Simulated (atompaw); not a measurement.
## PBE PAW (atompaw) dataset for Hf (Z = 72), scalar-relativistic all-electron reference.

The input file (atompaw 4.2.0.5):

```
Hf 72
GGA-PBE scalarrelativistic loggrid 2001 logderivrange -4 5 226
6 6 5 4 0 0
6 0 0
6 1 0
5 2 1
0 0 0
c
c
c
c
c
v
c
c
c
c
v
c
c
v
c
2
3.00 2.75 2.70 2.40
y
-0.3
n
y
-1.05
n
y
-1.65
n
custom rrkj gramschmidtortho besselshape
3 1 troulliermartins
3.00
2.15
3.00
3.00
3.00
3.00
PWSCFOUT
UPFDX 0.0125d0 UPFXMIN -7.d0 UPFZMESH 72.d0
END
```

Command:

```bash
atompaw < Hf.input > Hf.log
```

The program printed (summary file):

```
Completed calculations for Hf (AE)

 Exchange-correlation type: GGA, Perdew-Burke-Ernzerhof

 Radial integration grid is logarithmic
 r0 =   9.4764859E-05 h =   6.8230699E-03   n =      2001 rmax =   8.0000000E+01

 Scalar relativistic calculation

 AEatom converged in  45 iterations
   nz     =  72.00
   delta  =       4.210653036229E-17

 All Electron Orbital energies:
  n  l      occupancy      energy
  1  0      2.0000000E+00 -4.8006321E+03
  2  0      2.0000000E+00 -8.2266186E+02
  3  0      2.0000000E+00 -1.8899445E+02
  4  0      2.0000000E+00 -3.9680358E+01
  5  0      2.0000000E+00 -6.9285165E+00
  6  0      0.0000000E+00 -1.9078293E+00
  2  1      6.0000000E+00 -7.2253247E+02
  3  1      6.0000000E+00 -1.5908616E+02
  4  1      6.0000000E+00 -2.9871169E+01
  5  1      6.0000000E+00 -4.5944656E+00
  6  1      0.0000000E+00 -1.4184374E+00
  3  2      1.0000000E+01 -1.2371169E+02
  4  2      1.0000000E+01 -1.7200230E+01
  5  2      1.0000000E+00 -1.9937316E+00
  4  3      1.4000000E+01 -3.2449470E+00

 Total energy
   Total                    :   -30153.20387603790368

 ---
 Completed calculations for Hf (SC)

 Exchange-correlation type: GGA, Perdew-Burke-Ernzerhof

 Radial integration grid is logarithmic
 r0 =   9.4764859E-05 h =   6.8230699E-03   n =      2001 rmax =   8.0000000E+01

 Scalar relativistic calculation

 SCatom converged in   1 iterations
   nz     =  72.00
   delta  =       2.684149393199E-19

 Valence Electron Orbital energies:
  n  l      occupancy      energy
   6  0      0.0000000E+00 -1.9078293E+00
   6  1      0.0000000E+00 -1.4184374E+00
   5  2      1.0000000E+00 -1.9937316E+00

 Total energy
   Total                    :   -30153.20387603808558
   Valence                  :     -614.95766948784228

 PAW parameters:
       lmax =            2
         rc =    3.0044654809515108
        irc =         1520
   rc_shape =    2.7682632724426979
    rc_vloc =    2.7121731898223103
    rc_core =    2.4151315163096023
   Vloc: Norm-conserving Troullier-Martins with l= 3;e=   1.0000E+00
   Projector type: RRKJ pseudization + Gram-Schmidt ortho.
   Bessel compensation charge shape zeroed at   2.7683E+00

 Number of basis functions     6
 No.   n  nodes  l      Energy         Cp coeff         Occ
  1    6    5    0   -0.1907829E+01  0.1000000E+01  0.0000000E+00
  2  999    6    0   -0.3000000E+00  0.7606657E+00  0.0000000E+00
  3    6    4    1   -0.1418437E+01  0.1000000E+01  0.0000000E+00
  4  999    5    1   -0.1050000E+01  0.4463717E-02  0.0000000E+00
  5    5    2    2   -0.1993732E+01  0.1000000E+01  0.1000000E+01
  6  999    3    2   -0.1650000E+01  0.1275544E+00  0.0000000E+00

 Eigenvalues of overlap operator (in the basis of projectors):
    1        7.48874332E-03
    2        9.58470685E-02
    3        6.97479228E-01
    4        9.12281282E-01
    5        3.18972755E+00
    6        1.79839295E+02

 Orbital leakage outside PAW augmentation regions
   orb  is_core?  %out_of_sphere
   1 0    T           0.00
   2 0    T           0.00
   3 0    T           0.00
   4 0    T           0.00
   5 0    T           0.03
   6 0    F          37.25
   2 1    T          -0.00
   3 1    T           0.00
   4 1    T           0.00
   5 1    T           0.35
   6 1    F          61.93
   3 2    T           0.00
   4 2    T           0.00
   5 2    F           9.25
   4 3    T           0.04

 Summary of PAW energies
   Total valence energy     :   -614.95767082323539
   Smooth energy            :      7.94807787998836
   One center               :   -622.90574870322371
   Smooth kinetic           :      1.46940860018470
   Vloc energy              :     -0.10052223523994
   Smooth exch-corr         :     -2.27137514958604
   One-center xc            :   -611.48358579505157
```

Note: ghost states, extra bound levels that the all-electron valence spectrum of the same l lacks: s at -57.4 eV, p at -55.0 eV, d at -30.9 eV. A true bound ghost makes a file unfit for plane-wave use.

The run took about 27 s on one core of a shared server CPU.
